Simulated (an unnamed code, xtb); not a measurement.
Molecule: CuH, net charge 0, singlet state. SMILES: [CuH]

Atoms: Cu1, H2. Bonds: Cu1-H2.

Optimised bond lengths (Å) and angles (degrees) at several levels: GFN-FF with xtb; GFN1-xTB with xtb; HF/def2-TZVP with the unnamed code; SVWN5/def2-TZVP with the unnamed code; r2SCAN/def2-TZVP with the unnamed code; PBE0/def2-TZVP with the unnamed code; wB97X-V/def2-TZVP with the unnamed code.

```tsv
coordinate	GFN-FF	GFN1-xTB	HF/def2-TZVP	SVWN5/def2-TZVP	r2SCAN/def2-TZVP	PBE0/def2-TZVP	wB97X-V/def2-TZVP
Cu1-H2	1.545	1.463	1.568	1.457	1.462	1.485	1.488
```
